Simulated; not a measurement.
Results of a calculation; reference values are marked as such.
In4+, configuration [Kr] 4d7 5s2 (not the ground configuration).

Level of theory: Dirac Kohn-Sham, BLYP, spin-unpolarised, spherical densities, finite nucleus; open shells fill j = l - 1/2 first; Fermi nuclear charge, rms radius 4.6156 fm (a radial shooting solver on a logarithmic mesh with Libxc functionals).

Energy parts (eV):
total: -159950.303
kinetic: 168090.433
electron-nucleus: -385395.842
Hartree: 61661.800
exchange-correlation: -4306.694

Orbitals (lengths in bohr, moments of r in powers of bohr; <r^-3> diverges for s and p1/2; r(max) is where P^2 peaks):
\begin{tabular}{lrrrrr}
orbital & occ. & eigenvalue (eV) & r(max) & <r^-3> & <r^2> \\ \hline
1s1/2 & 2 & -27803.67 & 0.01922 & - & 0.001195 \\
2s1/2 & 2 & -4217.218 & 0.1087 & - & 0.01941 \\
2p1/2 & 2 & -3937.614 & 0.08382 & - & 0.01445 \\
2p3/2 & 4 & -3726.649 & 0.08826 & 4020 & 0.01576 \\
3s1/2 & 2 & -851.5757 & 0.3156 & - & 0.1389 \\
3p1/2 & 2 & -738.7634 & 0.3019 & - & 0.1338 \\
3p3/2 & 4 & -700.6187 & 0.3121 & 740.4 & 0.1425 \\
3d3/2 & 4 & -501.0654 & 0.2563 & 115.6 & 0.1233 \\
3d5/2 & 6 & -493.2415 & 0.2592 & 108.2 & 0.1259 \\
4s1/2 & 2 & -179.9980 & 0.7653 & - & 0.7877 \\
4p1/2 & 2 & -142.4792 & 0.7919 & - & 0.8817 \\
4p3/2 & 4 & -135.4327 & 0.8155 & 137.1 & 0.9365 \\
4d3/2 & 4 & -75.9127 & 0.8946 & 15.73 & 1.306 \\
4d5/2 & 3 & -74.8692 & 0.9031 & 14.63 & 1.332 \\
4f5/2 & 0 & -21.7171 & 1.844 & 0.5173 & 6.454 \\
4f7/2 & 0 & -21.6922 & 1.851 & 0.5102 & 6.482 \\
5s1/2 & 2 & -49.8226 & 1.831 & - & 4.456 \\
5p1/2 & 0 & -40.1502 & 2.030 & - & 5.579 \\
5p3/2 & 0 & -39.0440 & 2.086 & 21.68 & 5.863 \\
5d3/2 & 0 & -25.4975 & 2.705 & 2.201 & 9.816 \\
5d5/2 & 0 & -25.3512 & 2.725 & 2.070 & 9.932 \\
6s1/2 & 0 & -22.6101 & 3.832 & - & 16.98 \\
\end{tabular}

The highest occupied level is 5s1/2 at -49.823 eV. Summed over all electrons, <r^2> = 27.71 bohr^2, which gives a Langevin (diamagnetic) susceptibility term of -21.9 x 10^-6 cm^3/mol.

The calculation behind this needed 0.18 s on one thread (processor not recorded).
